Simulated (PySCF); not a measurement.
How PBE and PBE0 compare on the HOMO–LUMO gap of the Kohn–Sham levels of molecules with a metal or metalloid centre.

Values in eV, from PySCF. Where two bases are given, the first is that of PBE. PBE0 is a level with its own limits.

```
system                                     basis   PBE  PBE0  PBE − PBE0
-------------------------------------  ---------  ----  ----  ----------
Fe(Cp)2 singlet                         def2-SVP  1.91  5.31       -3.40
Se(F)(Br) singlet                      def2-TZVP  2.22  4.37       -2.15
C[Si](O)(O)C#C[Si](O)(O)O singlet       def2-SVP  5.55  7.79       -2.25
Cd(tBu)(OH) singlet                    def2-TZVP  2.62  4.28       -1.66
Si(H)(F)(Me)(Vi) singlet               def2-TZVP  5.30  7.43       -2.13
Ga(Me)3 singlet                        def2-TZVP  4.89  6.93       -2.04
Al2(mu-H)2(Br)4 singlet                def2-TZVP  4.75  6.84       -2.09
C[SiH](C)[Ge]([Cl])([Cl])[Cl] singlet  def2-TZVP  4.94  7.05       -2.11
Ga(OMe)(SH)2 singlet                   def2-TZVP  4.62  6.86       -2.24
C[Si](C)(C)C[SiH2]F singlet             def2-SVP  6.74  8.94       -2.20
Si(I)3(Me) singlet                     def2-TZVP  3.72  5.59       -1.87
Se(I)(GeH3) singlet                    def2-TZVP  1.96  3.87       -1.91
Mg(Et)(SiMe3) singlet                   def2-SVP  3.02  4.66       -1.64
Te(I)(GeH3) singlet                    def2-TZVP  1.72  3.49       -1.77
In(F)2(tBu) singlet                    def2-TZVP  3.03  4.88       -1.85
[CH3][Al]([CH3])[O][GeH3] singlet      def2-TZVP  5.28  7.38       -2.10
Sn(H)3(iPr) singlet                    def2-TZVP  5.92  7.78       -1.86
Si(CF3)(H)2(Me) singlet                def2-TZVP  7.27  9.63       -2.36
Ga(F)2(NH2) singlet                    def2-TZVP  4.68  7.13       -2.45
C[SiH2]C[SiH](C)C singlet               def2-SVP  7.31  9.40       -2.10
Se(Br)(NH2) singlet                    def2-TZVP  2.55  4.57       -2.03
Cr(Bz)(CO)3 singlet                     def2-SVP  3.06  4.91       -1.85
In2(mu-F)2(Cl)4 singlet                def2-TZVP  3.91  6.23       -2.31
Al(H)(Me)(nPr) singlet                 def2-TZVP  4.32  6.31       -2.00
```

The mean difference from PBE0 is -2.10 eV (median -2.09) and the mean absolute one 2.10 eV (median 2.09); PBE lies above in 0 and below in 24 of 24 cases. It is closest for Mg(Et)(SiMe3) singlet (-1.64), Cd(tBu)(OH) singlet (-1.66), Te(I)(GeH3) singlet (-1.77) and furthest off for Fe(Cp)2 singlet (-3.40), Ga(F)2(NH2) singlet (-2.45), Si(CF3)(H)2(Me) singlet (-2.36).
